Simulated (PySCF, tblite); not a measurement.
Compound: C7H11B2Br.
SMILES with atom numbers: `[BH2:1][C:2]1=[CH:3][C@@H:4]2[CH2:5][C@H:6]([Br:7])[C@H:8]1[C@H:9]2[BH2:10]` (hydrogens: H11, H12 on B1; H13 on C3; H14 on C4; H15, H16 on C5; H17 on C6; H18 on C8; H19 on C9; H20, H21 on B10)

Geometry (GFN2-xTB, Å), atoms numbered from 1 in this order:
```xyz
21
C7H11B2Br angstrom
B      2.4700   -0.7116    1.4743
C      1.0934   -0.2702    0.9681
C     -0.0979   -0.3779    1.5876
C     -1.1768    0.1163    0.6714
C     -1.2781   -0.9617   -0.4334
C      0.0491   -0.7879   -1.1867
Br     1.0855   -2.4489   -1.2967
C      0.7774    0.3149   -0.3996
C     -0.4285    1.2296   -0.0940
B     -1.1423    1.9796   -1.2705
H      3.4154   -0.5926    0.7973
H      2.5669   -1.1501    2.5535
H     -0.2832   -0.8117    2.5542
H     -2.1287    0.3718    1.1297
H     -1.3968   -1.9612   -0.0150
H     -2.1249   -0.7580   -1.0896
H     -0.1086   -0.4892   -2.2240
H      1.6186    0.7519   -0.9324
H     -0.1128    2.0166    0.6064
H     -2.3017    2.1265   -1.2609
H     -0.5049    2.4307   -2.1400
```

Jobs on this species (21 atoms, 98 electrons) with PySCF (density fitting) and tblite. Hardware of each: one thread, Arm Neoverse N1 (aarch64) (shared host). The host was shared with other jobs, so the times are rough.

```csv
level and settings,work,basis functions,SCF cycles,wall time
GFN2-xTB,L-BFGS relaxation,–,–,–
GFN2-xTB,Hessian by finite differences,–,–,–
PBE0/pcSseg-1,"shieldings, ring-centre shieldings, charges and field gradients, density and orbital grids written",249,12,2.5 min
```

**Question.** Fill in the missing figures.

**Answer.** 
